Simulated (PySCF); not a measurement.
From one molecule to another.

First species: C5H4OS.
SMILES: `O=CC1=CSC=C1`

Second species: 2-cyanofuran, C5H3NO.
InChI=1S/C5H3NO/c6-4-5-2-1-3-7-5/h1-3H

Levels: B97-2/pcSseg-2 for dipole moment, HOMO energy, LUMO energy and HOMO–LUMO gap; PBE0-D3(BJ)/def2-TZVP for rotational constant A and rotational constant C. Geometries: PBE0-D3(BJ)/def2-TZVP. Each species is one conformer at its optimised geometry, gas phase, non-relativistic unless stated; the electronic structure was computed with PySCF and density fitting.

Dipoles, sizes and rotational constants follow the conformer. The torsions of the flexible species, by atom-mapped SMILES:
- `[O:1]=[CH:2][c:3]1[cH:4][cH:5][s:6][cH:7]1`: O1–C2–C3–C4 180°

```
             property   column X   column Y
        dipole moment     3.30 D     4.83 D
          HOMO energy   -7.18 eV   -7.18 eV
          LUMO energy   -1.88 eV   -1.50 eV
        HOMO–LUMO gap    5.30 eV    5.68 eV
rotational constant A  6.109 GHz  9.339 GHz
rotational constant C  1.243 GHz  1.681 GHz
```

Question: Which column belongs to which species?

Answer: Column X is the first species and column Y the second. The first has 11 atoms and 58 electrons, the second 10 and 48.

Question: How does each property change from the first species to the second?

Answer: dipole moment +1.53 D; HOMO energy 0.00 eV; LUMO energy +0.38 eV; HOMO–LUMO gap +0.38 eV; rotational constant A +3.230 GHz; rotational constant C +0.438 GHz.

On the first: A dipole of 3.30 D is allowed in Cs, and pure rotational transitions are dipole-allowed. The dipole equals about 11.0 × 10⁻³⁰ C·m (1 D = 3.33564 × 10⁻³⁰ C·m). Geometry: PBE0-D3(BJ)/def2-TZVP, one conformer, isolated molecule.

On the second: A dipole of 4.83 D is allowed in Cs, and pure rotational transitions are dipole-allowed. The dipole equals about 16.1 × 10⁻³⁰ C·m (1 D = 3.33564 × 10⁻³⁰ C·m). Geometry: PBE0-D3(BJ)/def2-TZVP; no solvent, vibrations or thermal averaging.

Wall-clock times with 10 to 11 atoms in the input: B97-2/pcSseg-2 NMR shielding (2 runs), 27 to 66 s each; PBE0-D3(BJ)/def2-TZVP geometry optimisation (2 runs), 2.3 to 4.2 min each. They ran on one thread of AMD EPYC 7R43 or Intel Xeon Platinum 8488C. This isn't a like-for-like benchmark. The hosts were shared with other jobs, which can slow a run.
